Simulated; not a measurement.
Reactions of CH₆BFSn (`C[B](F)[SnH3]`).

Isolated molecules relaxed with PBE0-D4/def2-TZVP; ΔE leaves out vibrations. CCSD(T)/CBS is the MP2 limit (def2-TZVPP, def2-QZVPP) plus CCSD(T) − MP2 in def2-TZVPP, frozen cores. This one scheme is used for every species. Functionals use def2-TZVPP. def2 core potentials past Kr. For Ge, Se, Sn outer-core shells are correlated without core-valence functions, which leaves a few kJ/mol of doubt a bond. Scalar relativity is left out up to krypton. Each species was taken in one conformer, which may not be the lowest.

```csv
reaction,HF/CBS(def2) (kJ/mol),ωB97M-V (kJ/mol),CCSD(T)/CBS(def2) (kJ/mol)
`C[B](F)[SnH3]` + H₂O → `CB(O)F` + `[SnH4]`,-187,-168,-155
`C[B](F)[SnH3]` + H₂Se → `CB(F)[SeH]` + `[SnH4]`,-88,-84,-81
`C[B](F)[SnH3]` + `[SiH3]S` → `[SiH3][S][SnH3]` + `CBF`,-94,-81,-84
`C[B](F)[SnH3]` + `[Cl][GeH3]` → `C[B](F)[GeH3]` + `[Cl][SnH3]`,-22,-20,-23
`C[B](F)[SnH3]` + `CC[NH][AlH2]` → `C[B](F)[AlH2]` + `CC[NH][SnH3]`,138,146,141
`C[B](F)[SnH3]` + `N#CBCl` → `CB(F)BCl` + `N#[C][SnH3]`,9,26,25
`C[B](F)[SnH3]` + `OCF` → `FC[O][SnH3]` + `CBF`,-55,-37,-38
`C[B](F)[SnH3]` + `CO[SiH2]F` → `CB(F)[SiH2]F` + `C[O][SnH3]`,123,122,118
`C[B](F)[SnH3]` + `FCCl` → `[F][SnH3]` + `CB(F)CCl`,-166,-153,-156
```

Largest T1 diagnostic: 0.014, for `N#CBCl`.

Wall-clock times of runs on species here (3 to 13 atoms): PBE0-D4/def2-TZVPP single point (26 runs), 0.2 to 4.8 s each; CCSD(T)/def2-TZVPP single point (26 runs), 0.3 s to 10 min each. They ran on 2 to 4 threads of various AMD EPYC, Arm Neoverse and Intel Xeon processors (where recorded). Some hosts were shared, so the times are rough. The program was a development build.
